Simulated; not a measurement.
Results of a calculation; reference values are marked as such.
Isoelectronic series with 63 electrons, all held in the configuration [Xe] 4f7 6s2, which need not be the ground one along the series. Code: a radial shooting solver on a logarithmic mesh with Libxc functionals. Model: Dirac Kohn-Sham, PBEsol, spin-unpolarised, spherical densities, finite nucleus; open shells fill j = l - 1/2 first; Fermi nuclear charge, rms radius of each element as measured or else 0.836 A^(1/3) + 0.57 fm. Total energies (hartree) and mean radii <r> (bohr):

ion,E (hartree),4f7/2,4f5/2,6s1/2
Eu,-10847.6911,0.9947,0.9715,4.251
Dy3+,-12160.1793,0.7356,0.7279,2.799
Tm6+,-13562.9456,0.6216,0.6159,2.227
Hf9+,-15057.7353,0.5468,0.5419,1.884
Re12+,-16647.0394,0.4918,0.4872,1.646
Pt15+,-18333.5571,0.4486,0.4443,1.468
Tl18+,-20120.5125,0.4135,0.4093,1.327
Po21+,-22011.4529,0.3841,0.3799,1.212
Fr24+,-24010.4110,0.3590,0.3549,1.116
Th27+,-26122.2662,0.3373,0.3332,1.034
Np30+,-28352.9061,0.3182,0.3141,0.9627
Cm33+,-30707.4757,0.3014,0.2972,0.9003

4f7/2 drops below 6s1/2 between Eu and Dy3+. 4f5/2 drops below 6s1/2 between Eu and Dy3+.

Run times: 12 timed runs behind this needed 0.21 to 0.24 s of wall time each (median 0.22 s), on one thread (processor not recorded).
